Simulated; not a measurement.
The numbers below are computed, except where a source is named.
Th III, configuration [Rn] 5f1 6d1 (the NIST ground configuration).

Code: a radial shooting solver on a logarithmic mesh with Libxc functionals. Model: scalar-relativistic Kohn-Sham, LDA (Slater exchange, VWN5 correlation), spin-polarised, spherical densities, point nucleus; open shells are filled with parallel spins first (spin-orbit coupling, left out, can overturn this in heavy ions); hard spherical wall at 5 bohr.

Energy parts (eV):
| part | energy |
|---|---|
| total | -719294.20 |
| kinetic | 839202.35 |
| electron-nucleus | -1814513.98 |
| Hartree | 267995.94 |
| exchange-correlation | -11978.51 |

Orbitals (lengths in bohr, moments of r in powers of bohr; r(max) is where P^2 peaks; r(90%) holds 90 % of the orbital's charge):
orbital  occ.  eigenvalue (eV)    r(max)       <r^4>  r(90%)      <r^2>
1s down     1        -109989.2  0.008444   2.197e-07  0.0260  0.0002782
1s up       1        -109989.2  0.008444   2.197e-07  0.0260  0.0002782
2s up       1        -20402.93   0.04994  0.00003043  0.0924   0.004171
2s down     1        -20402.91   0.04994  0.00003043  0.0924   0.004171
2p up       3        -17073.59   0.04244  0.00002717  0.0897   0.003691
2p down     3        -17073.57   0.04244  0.00002717  0.0897   0.003691
3s up       1        -5118.574    0.1412    0.001077   0.224    0.02673
3s down     1        -5118.499    0.1412    0.001077   0.224    0.02673
3p up       3        -4189.608    0.1435    0.001266   0.234    0.02845
3p down     3        -4189.532    0.1435    0.001266   0.234    0.02845
3d up       5        -3357.395    0.1171   0.0009749   0.220    0.02365
3d down     5        -3357.328    0.1171   0.0009749   0.220    0.02365
4s up       1        -1291.499    0.3149     0.02210   0.475     0.1242
4s down     1        -1291.432    0.3149     0.02210   0.475     0.1242
4p up       3        -987.8764    0.3357     0.03049   0.515     0.1445
4p down     3        -987.8139    0.3357     0.03048   0.515     0.1445
4d up       5        -673.6377    0.3392     0.03872   0.549     0.1583
4d down     5        -673.5689    0.3392     0.03871   0.549     0.1583
4f up       7        -336.9265    0.2959     0.04693   0.576     0.1611
4f down     7        -336.8355    0.2959     0.04689   0.576     0.1611
5s up       1        -290.7844    0.6592      0.4151   0.985     0.5433
5s down     1        -290.4891    0.6590      0.4144   0.985     0.5429
5p up       3        -198.1113    0.7327      0.6895    1.12     0.6933
5p down     3        -197.7359    0.7325      0.6877    1.12     0.6925
5d up       5         -98.8504    0.8360       1.496    1.36     0.9904
5d down     5         -98.3688    0.8354       1.488    1.36     0.9881
6s up       1         -55.6881     1.419       10.30    2.20      2.683
6s down     1         -54.9232     1.417       10.23    2.20      2.674
6p up       3         -33.6886     1.698       23.18    2.72      4.013
6p down     3         -32.8338     1.694       23.05    2.72      3.999
5f up       1         -13.2615     1.176       18.00    2.61      3.108
6d up       1         -12.7369     2.359       66.33    3.57      7.070
5f down     0         -12.5132     1.171       17.66    2.60      3.073
6d down     0         -11.8267     2.356       66.68    3.58      7.084
7s up       0         -11.4296     3.067       111.9    3.95      9.506
7s down     0         -10.5821     3.073       112.7    3.96      9.547
7p up       0          -2.8399     3.425       137.2    4.12      10.46
7p down     0          -2.0713     3.433       138.2    4.13      10.51
6f up       0           6.0652     3.410       130.3    4.11     10.000
6f down     0           6.8227     3.418       131.6    4.12      10.07

The highest occupied level is 6d up at -12.737 eV. The density falls to 0.001 e/bohr^3 at r = 3.98 bohr. Summed over all electrons, <r^2> = 60.15 bohr^2, which gives a Langevin (diamagnetic) susceptibility term of -47.6 x 10^-6 cm^3/mol.

Cost: the run behind this took 0.58 s of wall time on one thread (processor not recorded).
